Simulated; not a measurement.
Reactions of `BC=[N][AlH][SiH3]`.

Computed with an electronic-structure code on PBE0-D4/def2-TZVP structures; ΔE is electronic, products minus reactants. CCSD(T)/CBS is the MP2 limit (def2-TZVPP, def2-QZVPP) plus CCSD(T) − MP2 in def2-TZVPP, frozen cores. This one scheme is used for every species, atoms too. Double bonds are as drawn, so ΔE can hold a change between cis and trans. Open shells (•) are unrestricted, without spin–orbit coupling. Spin–orbit coupling would lower the free atoms: a little for Al, B, C, Si. Bonds to Ge, Se are less sure, by a few kJ/mol each and by 10 to 20 or more in all where they break to atoms, as the def2 sets lack core-valence functions. Scalar relativity is left out up to krypton. Each species was taken in one conformer, which may not be the lowest. Close contacts that the SMILES don't draw, and that count in the energies: N···B 1.76 Å in `B/C=[N]\[AlH][SiH3]`.

| reaction | HF/CBS(def2) (kJ/mol) | CCSD(T)/CBS(def2) (kJ/mol) |
| --- | --- | --- |
| `B/C=[N]\[AlH][SiH3]` + H₂ → `C=[N][AlH][SiH3]` + BH₃ | -61 | 22 |
| `B/C=[N]\[AlH][SiH3]` → Al• + B• + C• + 7 H• + N• + Si• | 2897 | 3966 |
| `B/C=[N]\[AlH][SiH3]` + `Cl[SiH2][SeH]` → `B[Se][SiH2]Cl` + `C=[N][AlH][SiH3]` | -101 | -58 |
| `B/C=[N]\[AlH][SiH3]` → `C[N]1B[SiH2][AlH]1` | -156 | -150 |
| `B/C=[N]\[AlH][SiH3]` + `CN[SiH3]` → `BN(C)[SiH3]` + `C=[N][AlH][SiH3]` | -159 | -113 |
| `B/C=[N]\[AlH][SiH3]` + `S[CH2][GeH3]` → `BS[CH2][GeH3]` + `C=[N][AlH][SiH3]` | -115 | -73 |
| `B/C=[N]\[AlH][SiH3]` + `[OH][AlH][CH2]S` → `B[O][AlH][CH2]S` + `C=[N][AlH][SiH3]` | -177 | -103 |
| `B/C=[N]\[AlH][SiH3]` + `O[CH2][GeH3]` → `BO[CH2][GeH3]` + `C=[N][AlH][SiH3]` | -174 | -115 |
| `B/C=[N]\[AlH][SiH3]` + `C/N=C/[SeH]` → `BC/N=C/[SeH]` + `C=[N][AlH][SiH3]` | -22 | 35 |

Largest T1 diagnostic: 0.018, for Al•.

Wall-clock times of runs on species here (2 to 12 atoms): CCSD(T)/def2-QZVPP single point (2 runs), 0.15 to 4.6 s each on 2 threads; MP2/def2-QZVPP single point (15 runs), 9.5 to 41 s each on 2 to 4 threads; PBE0-D4/def2-TZVP relaxation (17 runs), 0.15 s to 3.9 min each on 2 to 4 threads; PBE0-D4/def2-TZVP vibrational analysis (10 runs), 0.15 s to 3.8 min each on 2 to 4 threads. They ran on various AMD EPYC, Arm Neoverse and Intel Xeon processors (where recorded). Some hosts were shared, so the times are rough. The program was a development build.
